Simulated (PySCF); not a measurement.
An unknown is described by computed data only.

Elements present: C, H, N, O and Si. Monoisotopic mass: 113.0297 u.

| Property | Result |
| --- | --- |
| Dipole | 3.88 D [CAM-B3LYP/def2-SVPD] |
| 13C NMR | chemical shifts (computed TMS as zero) by class: 157.3 (1 C), 118.8 (1 C), 96.1 (1 C), 0.2 (1 C) ppm [GIAO PBE0/pcSseg-1] |
| Rotational structure | rotational constants A, B, C: 9.985, 0.866, 0.809 GHz [PBE0-D3(BJ)/def2-SVP] |
| UV, strongest line | among the 10 lowest singlet transitions: S3 at 7.03 eV (176 nm, f = 0.306) [TDDFT CAM-B3LYP/def2-SVPD] |
| NMR, other nuclei | isotropic shieldings of nuclei other than C and H, by class: -40 (1 N), 219 (1 O), 370 (1 Si) ppm [GIAO PBE0/pcSseg-1] |
| Valence photoelectron | vertical ionisation energy: 9.60 eV [ΔSCF CAM-B3LYP/def2-SVPD] |

The electronic properties come from PySCF, for the isolated species, density fitting. Levels stand in brackets. The structure is a single PBE0-D3(BJ)/def2-SVP conformer in the gas phase; no vibrational or solvent corrections. Each NMR value is the plain mean over a class of atoms that symmetry, rotation or inversion makes alike.

Task: Which formula fits the mass and the elements?

Result: C4H7NOSi (calculated 113.0297). No other formula that holds each of these elements comes within 0.0003 u with a fitting electron parity and a possible valence count.

Task: What is the compound? Reason from the data.

Result: Numbering: `[CH2:1]=[CH:2][O:3][SiH2:4][CH2:5][C:6]#[N:7]`. Its formula, C4H7NOSi, gives 3 degrees of unsaturation: 0 rings and 3 π bonds in the structure found. 4 carbons fall into 4 classes; from least to most shielded: vinylic carbon bearing oxygen [C2] (157.3 ppm), nitrile carbon [C6] (118.8 ppm), terminal =CH2 carbon [C1] (96.1 ppm), sp3 carbon bound to silicon [C5] (0.2 ppm). The other shieldings belong to: -40 ppm, nitrile nitrogen [N7]; 219 ppm, silyl ether oxygen [O3]; 370 ppm, oxygen-bound silicon [Si4]. The first electron is taken from the HOMO, whose largest Löwdin shares are 0.38 on the terminal =CH2 carbon, 0.27 on the vinylic carbon bearing oxygen and 0.23 on the silyl ether oxygen. The optimised geometry has point group Cs and is an asymmetric top. Structure: `C=CO[SiH2]CC#N`. The assignments are read from this structure; whether some other isomer fits the data as well wasn't checked.

The values belong to the conformer `[CH2:1]=[CH:2][O:3][SiH2:4][CH2:5][C:6]#[N:7]`: C1–C2–O3–Si4 -1°, C2–O3–Si4–C5 -179°, O3–Si4–C5–C6 180°.

Wall time of the runs with 14 atoms in the input: PBE0/pcSseg-1 NMR shielding, 34 s; PBE0-D3(BJ)/def2-SVP geometry optimisation, 90 s; TDDFT CAM-B3LYP/def2-SVPD, 2.2 min. They ran on one thread of Arm Neoverse N1. Each time covers all that its run computed. The hosts were shared with other jobs.
